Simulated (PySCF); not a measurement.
BAt: input and log

State: ¹Σ⁺ (singlet), closed shell.

An equivalent input (the run itself took its basis sets from the Basis Set Exchange, started from a PBE0 density and held the occupation σ 7α 7β, πx 3α 3β, πy 3α 3β, δx 1α 1β, δy 1α 1β):

```python
from pyscf import gto, scf, cc
mol = gto.M(atom='B 0 0 0; At 0 0 2.233', basis={'B': 'def2-TZVPP', 'At': 'def2-TZVPP'}, ecp={'At': 'def2-TZVPP'},
            charge=0, spin=0, verbose=4, symmetry='C2v')
mf = scf.RHF(mol)
mf.irrep_nelec = {'A1': 16, 'A2': 2, 'B1': 6, 'B2': 6}
mf.conv_tol = 1e-9
mf.max_cycle = 60
mf.diis_space = 10
mf.kernel()
mycc = cc.CCSD(mf, frozen=[0, 1, 2, 3, 4, 76, 77, 78, 79, 80])
mycc.run(conv_tol=1e-7, conv_tol_normt=1e-5, max_cycle=80, diis_space=8)
et = mycc.ccsd_t()
```

The SCF ended at -285.96120145 hartree. The coupled-cluster part of the log:

```
******** <class 'pyscf.cc.ccsd.CCSD'> ********
CC2 = 0
CCSD nocc = 10, nmo = 71
frozen orbitals [0, 1, 2, 3, 4, 76, 77, 78, 79, 80]
max_cycle = 80
direct = 0
conv_tol = 1e-07
conv_tol_normt = 1e-05
diis_space = 8
diis_start_cycle = 0
diis_start_energy_diff = 1e+09
Init t2, MP2 energy = -286.557027577573  E_corr(MP2) -0.595826131017135
Init E_corr(CCSD) = -0.595826131017402
cycle = 1  E_corr(CCSD) = -0.540720338739011  dE = 0.0551057923  norm(t1,t2) = 0.0782361
cycle = 2  E_corr(CCSD) = -0.564005870850947  dE = -0.0232855321  norm(t1,t2) = 0.0325663
cycle = 3  E_corr(CCSD) = -0.562507312020599  dE = 0.00149855883  norm(t1,t2) = 0.0212161
cycle = 4  E_corr(CCSD) = -0.564754953241794  dE = -0.00224764122  norm(t1,t2) = 0.0103057
cycle = 5  E_corr(CCSD) = -0.565778532028038  dE = -0.00102357879  norm(t1,t2) = 0.00257527
cycle = 6  E_corr(CCSD) = -0.565455957313044  dE = 0.000322574715  norm(t1,t2) = 0.00109094
cycle = 7  E_corr(CCSD) = -0.56539801688015  dE = 5.79404329e-05  norm(t1,t2) = 0.000309937
cycle = 8  E_corr(CCSD) = -0.565436940703485  dE = -3.89238233e-05  norm(t1,t2) = 0.000150021
cycle = 9  E_corr(CCSD) = -0.565433297546927  dE = 3.64315656e-06  norm(t1,t2) = 5.99587e-05
cycle = 10  E_corr(CCSD) = -0.565428889082267  dE = 4.40846466e-06  norm(t1,t2) = 1.80705e-05
cycle = 11  E_corr(CCSD) = -0.565430387227555  dE = -1.49814529e-06  norm(t1,t2) = 5.3616e-06
cycle = 12  E_corr(CCSD) = -0.565430307966605  dE = 7.92609502e-08  norm(t1,t2) = 1.62908e-06
CCSD converged
E(CCSD) = -286.526631754522  E_corr = -0.5654303079666045
CCSD(T) correction = -0.0174864979360569
```

T1 diagnostic 0.018, D1 0.048, 20 electrons correlated, 5 of the virtual orbitals (those above 20 hartree) left out.

Repeating this along the bond gives Re = 2.228 Å and ωe = 544 cm⁻¹.

A point of this curve took 8.6 CPU seconds beside 0.54 for the integrals, on AMD EPYC 7R43 64-Core (shared host).

Correlated steps freeze 5 core orbitals. Spin–orbit coupling is left out, which matters for elements this heavy, above all for dissociation energies.
